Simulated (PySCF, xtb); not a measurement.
Al(F)(I)(NMe2) (C2H6AlFIN), SMILES C[N](C)[Al]([F])[I].

GFN2-xTB (xtb) at its own geometry gives an orbital gap of 2.74 eV and a dipole moment of 4.23 D.

Geometry optimised at PBE0-D3(BJ)/def2-SVP. The def2 effective core potentials stand for the cores of I; spin–orbit coupling is left out. The values are those of a single conformer.

### Question
What does M06-2X/def2-TZVP (PySCF) give? (The exact figures need the calculation; the answer reports its results.)

### Answer
gap 7.84 eV (levels -8.10 and -0.26 eV), dipole 2.20 D.
